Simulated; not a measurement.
Species: Mg₂ (charge 0, singlet). 
Structure (B3LYP-D3(BJ)/def2-TZVP minimum search):
SMILES: [Mg].[Mg]
```xyz
2

Mg     0.0000     0.0000    -1.8306
Mg     0.0000     0.0000     1.8306
```
Charge 0, spin multiplicity 1.

Computed values are from the program. Valence correlation only, unless marked. Open shells are spin-unrestricted. No spin-orbit coupling. No relativistic terms. CBS marks a two-point X^-3 extrapolation of the correlation energy; Hartree-Fock from the larger set.

```
Quantity                                                              Value
---------------------  ----------------------------------------------------
atomisation energy De    4.5 kJ/mol at CCSD(T)/CBS(def2-TZVPPD,def2-QZVPPD)
total energy           -399.2996 Eh at CCSD(T)/CBS(def2-TZVPPD,def2-QZVPPD)
dipole moment                                   0.00 D at CCSD(T)/def2-SVPD
T1 diagnostic                                      0.015 at CCSD/def2-QZVPP
```

The Hartree-Fock reference is unstable (checked in the largest basis), which strains HF and MP2.
